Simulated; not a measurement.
The numbers below are computed, except where a source is named.
Species: No III. Configuration: [Rn] 5f14.

Code: a radial shooting solver on a logarithmic mesh with Libxc functionals. Model: scalar-relativistic Kohn-Sham, LDA (Slater exchange, Perdew-Wang correlation), spin-unpolarised, spherical densities, point nucleus.

Energy parts (eV):
part                       energy
total                  -995232.65
kinetic                1238245.96
electron-nucleus      -2581810.01
Hartree                 363421.10
exchange-correlation    -15089.69

Orbitals (lengths in bohr, moments of r in powers of bohr):
| orbital | occ. | eigenvalue (eV) | <1/r> |
|---|---|---|---|
| 1s | 2 | -150380.9 | 151.3 |
| 2s | 2 | -29309.79 | 35.65 |
| 2p | 6 | -23263.81 | 27.62 |
| 3s | 2 | -7641.465 | 12.95 |
| 3p | 6 | -6004.327 | 10.74 |
| 3d | 10 | -4822.221 | 9.831 |
| 4s | 2 | -2065.906 | 5.673 |
| 4p | 6 | -1534.547 | 4.811 |
| 4d | 10 | -1084.366 | 4.335 |
| 4f | 14 | -634.5966 | 3.996 |
| 5s | 2 | -489.3406 | 2.642 |
| 5p | 6 | -317.5162 | 2.221 |
| 5d | 10 | -161.7466 | 1.866 |
| 6s | 2 | -79.6869 | 1.108 |
| 6p | 6 | -41.1249 | 0.8321 |
| 5f | 14 | -21.2050 | 1.284 |

The highest occupied level is 5f at -21.205 eV. For comparison, the ionisation energy in NIST's Atomic Spectra Database is 25.8 eV (semi-empirical). In exact Kohn-Sham theory the highest level is minus the ionisation energy, but local and semilocal functionals leave it too shallow, through self-interaction and a potential that decays too fast; potentials with the right tail come closer. Summed over all electrons, <r^2> = 51.24 bohr^2, which gives a Langevin (diamagnetic) susceptibility term of -40.6 x 10^-6 cm^3/mol.

Beside tabulated values, note that scalar-relativistic runs lack spin-orbit coupling.

Time and hardware: the calculation behind this took 0.24 s of wall time on one thread (processor not recorded).
